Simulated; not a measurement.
Values are calculated unless marked as measured or tabulated.
Md XXVIII, 74 electrons, occupied as [Kr] 4d10 4f14 5s2 5p5 5d6 6p1 (not the ground configuration). Code: a radial shooting solver on a logarithmic mesh with Libxc functionals. Model: non-relativistic Kohn-Sham, PBE, spin-polarised, spherical densities, point nucleus; open shells are filled with parallel spins first (spin-orbit coupling, left out, can overturn this in heavy ions); relativity is left out, which matters for an element this heavy.

Normalised radial functions P(r) = r R(r), r in bohr:

```
   r/bohr * 5s down (the largest magnitude, 1.46, reaches the edge; | marks zero)
0.0006575                             |*
0.0008699                             |*
 0.001142                             | *
 0.001511                             | *
 0.001999                             |  *
 0.002645                             |   *
   0.0035                             |   *
  0.00463                             |    *
 0.006078                             |     *
 0.008042                             |     *
  0.01064                             |    *
  0.01408                             |  *
  0.01863                             *
  0.02465                         *   |
  0.03235                     *       |
   0.0428                    *        |
  0.05664                       *     |
  0.07494                             | *
  0.09915                             |          *
   0.1312                             |           *
   0.1722                             *
   0.2278             *               |
   0.3015              *              |
   0.3989                             |     *
   0.5278                             |                          *
   0.6927                             |                          *
   0.9166                             |            *
    1.213                             |  *
    1.605                             *
    2.123                             *
    2.809                             *
```

5s down: eigenvalue -978.96 eV, 4 radial nodes at r = 0.0189, 0.0698, 0.171, 0.372 bohr, <r> = 0.611 bohr, 90 % of the charge inside 0.850 bohr.

Time and hardware: the calculation behind this took 0.32 s of wall time on one thread (processor not recorded).
